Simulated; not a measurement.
Reactions of C$_{3}$H$_{10}$Si$_{2}$ (`CC=C[SiH2][SiH3]`).

Gas-phase electronic energies from the program, PBE0-D4/def2-TZVP geometries. CCSD(T)/CBS adds triple-zeta CCSD(T) − MP2 to the extrapolated MP2 energy (def2 sets, frozen cores). This one scheme is used for every species, atoms too. For atomizations the MP2-based limit and the directly extrapolated one differ by several kJ/mol either way, and by 10 to 25 for some Ge, Se and Sn compounds, so smaller differences from it don't rank the levels. Double bonds are as drawn, so ΔE can hold a change between cis and trans. DFT in def2-TZVPP. B3LYP here is the variant with VWN-RPA as its local correlation; programs differ in this. No spin–orbit coupling; open shells (•) take unrestricted orbitals. Spin–orbit coupling would lower the free atoms: a little for C, Si. Elements past krypton have def2 core potentials. For I outer-core shells are correlated without core-valence functions, so the limit isn't a true one: a few kJ/mol of doubt a bond, and 10 to 20 or more in all where bonds break to atoms. Each species was taken in one conformer, which may not be the lowest.

| reaction | B3LYP-D4 (kcal/mol) | r2SCAN-D4 (kcal/mol) | ωB97M-V (kcal/mol) |
| --- | --- | --- | --- |
| `C/C=C/[SiH2][SiH3]` → `C=C[SiH2][SiH3]` + `[CH2]` (triplet) | 106.1 | 102.9 | 108.2 |
| `C/C=C/[SiH2][SiH3]` + `O[SiH2]O` → `O[SiH2]O[SiH2][SiH3]` + `C=CC` | -23.1 | -21.6 | -22.1 |
| `C/C=C/[SiH2][SiH3]` + `[AlH2][NH][SiH2][SiH3]` → `[SiH3][SiH2][SiH2][SiH3]` + `C/C=C\[NH][AlH2]` | 17.0 | 15.8 | 19.2 |
| `C/C=C/[SiH2][SiH3]` → 3 C• + 10 H• + 2 Si• | 1284.5 | 1284.8 | 1284.0 |
| `C/C=C/[SiH2][SiH3]` + `O[SiH3]` → `[SiH3]O[SiH2][SiH3]` + `C=CC` | -23.4 | -21.8 | -22.5 |
| `C/C=C/[SiH2][SiH3]` + HI → `[SiH3][SiH2]I` + `C=CC` | -19.5 | -19.9 | -19.9 |
| `C/C=C/[SiH2][SiH3]` + `COBS` → `COB[SiH2][SiH3]` + `C/C=C/S` | 30.7 | 30.9 | 32.0 |
| `C/C=C/[SiH2][SiH3]` → `[SiH3]/C=C/C[SiH3]` | 1.8 | 2.5 | 0.4 |
| `C/C=C/[SiH2][SiH3]` → `CC1([SiH3])C[SiH2]1` | 12.4 | 9.0 | 7.4 |
| `C/C=C/[SiH2][SiH3]` → `C1C[SiH2][SiH2]C1` | -16.0 | -19.6 | -20.3 |

Q: Give the CCSD(T)/CBS values in the same order. (Best estimate.)

A: The calculation gave: 107.5, -22.3, 19.1, 1282.5, -22.6, -21.0, 31.5, 1.3, 9.3, -19.3 kcal/mol.

Largest T1 diagnostic: 0.015, for `COB[SiH2][SiH3]`.

Wall-clock times of runs on species here (2 to 15 atoms): PBE0-D4/def2-TZVPP single point (19 runs), 0.35 to 6 s each; B3LYP-D4/def2-TZVPP single point (19 runs), 0.4 to 9.5 s each; r2SCAN-D4/def2-TZVPP single point (19 runs), 0.8 to 9 s each; wB97M-V/def2-TZVPP single point (19 runs), 1.2 to 22 s each; PBE0-D4/def2-TZVP vibrational analysis (11 runs), 1.9 s to 3.4 min each; CCSD(T)/def2-TZVPP single point (19 runs), 0.8 s to 22 min each. They ran on 2 to 4 threads of various AMD EPYC, Arm Neoverse and Intel Xeon processors (where recorded). Some hosts were shared with other jobs. The program was a development build.
